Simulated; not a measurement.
Results of a calculation; reference values are marked as such.
Correlation energies from several functionals, in hartree. Species: Po+ [Hg] 6p3; He [He]; Th4+ [Rn]. Level of theory: non-relativistic Kohn-Sham, PBE, spin-polarised, spherical densities, point nucleus (a radial shooting solver on a logarithmic mesh with Libxc functionals). Every spin shell is full or empty, so the densities are truly spherical. Functionals are evaluated on that one density, not self-consistently.

functional      Po+         He     Th4+
PW92        -8.6982   -0.11173  -9.2452
VWN5        -8.7337   -0.11212  -9.2817
Chachiyo    -8.6036   -0.10869  -9.1502
PBE         -5.1306  -0.041064  -5.4547
LYP         -4.5050  -0.043690  -4.7584
P86         -5.7647  -0.042972  -6.1309
PW91        -5.5039  -0.044958  -5.8543
OP (B88)    -4.4149  -0.051122  -4.6813
revTPSS     -5.1690  -0.045420  -5.4942
B95         -6.3715  -0.041619  -6.8370

Cost: 3 timed runs behind this took 0.12 to 0.45 s of wall time each, on one thread (processor not recorded).
